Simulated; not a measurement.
Consider the ligand exchange at the In–O bond: `[SiH3][O][InH2]` + tert-butylamine → `CC(C)(C)[NH][InH2]` + silanol.

Program: an electronic-structure code. Geometries: PBE0-D4/def2-TZVP. ΔE: electronic, gas phase. CBS: MP2 limit from def2 TZ/QZ plus the TZ coupled-cluster correction, frozen cores. DFT in def2-TZVPP. HSE06 is defined as in plane-wave codes. Elements past krypton have def2 core potentials. For In outer-core shells are correlated without core-valence functions, which leaves a few kJ/mol of doubt a bond. Each species was taken in one conformer, which may not be the lowest.

| species | HSE06 energy (Eh) |
| --- | --- |
| `[SiH3][O][InH2]` | -557.70635 |
| `CC(C)(C)N` | -213.61240 |
| `CC(C)(C)[NH][InH2]` | -404.32337 |
| `O[SiH3]` | -366.97899 |

(1) Work out ΔE.

Largest T1 diagnostic among the species: 0.015.

## Answers

(1) ΔE = (-404.32337) + (-366.97899) − (-557.70635) − (-213.61240) = 0.01639 Eh = +0.45 eV. CCSD(T)/CBS gives +0.39 eV.

From BLYP to BHLYP (50 % exact exchange), in def2-TZVPP and without D4, ΔE moves by +0.05 eV. Leaving LDA and LC-ωPBE aside and taking each functional with its dispersion term where it has one, the values, not all of them listed here, spread over 0.12 eV, from revPBE-D4 to B97M-V. LDA lies −0.14 eV from PBE without D4. At CCSD(T), def2-SVP lies +0.07 eV from the extrapolated value and def2-TZVPP −0.01 eV.

Wall-clock times of runs on species here (6 to 18 atoms): revPBE-D4/def2-TZVPP single point (4 runs), 0.8 to 3.9 s each on 2 to 4 threads, plus one NVIDIA H100 GPU for one of the runs; PBE0-D4/def2-TZVP vibrational analysis (3 runs), 22 s to 5.1 min each on 2 to 4 threads. The processor wasn't recorded. Some GPUs were shared, so the times are rough. The program was a development build.
